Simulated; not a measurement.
Species: Pu LXXXV. Configuration: [Ne] (the NIST ground configuration). Method: scalar-relativistic Kohn-Sham, BLYP, spin-polarised, spherical densities, finite nucleus; Fermi nuclear charge, rms radius 5.8948 fm; computed with a radial shooting solver on a logarithmic mesh with Libxc functionals.

Radial electron density D(r) = 4 pi r^2 rho(r):

r (bohr),D(r) (e/bohr)
0.001124,27.59
0.001351,34.58
0.001637,43.34
0.001967,53.23
0.002365,64.52
0.002842,77.01
0.003444,90.82
0.00414,104.0
0.004976,116.0
0.006029,125.9
0.007247,131.4
0.008711,131.9
0.01047,127.5
0.01269,119.0
0.01525,110.5
0.01833,106.0
0.02204,109.3
0.0267,121.8
0.03209,138.1
0.03858,149.3
0.04637,145.8
0.05618,122.2
0.06753,86.07
0.08118,48.96
0.09836,20.72
0.1182,6.672
0.1421,1.497
0.1708,0.2184

D(r) has 2 maxima, at r = 0.00811, 0.0408 bohr, and minima at 0.0188 bohr, inside which lie 1.97 electrons.

Run time: the run behind this took 0.09 s on one thread (processor not recorded).
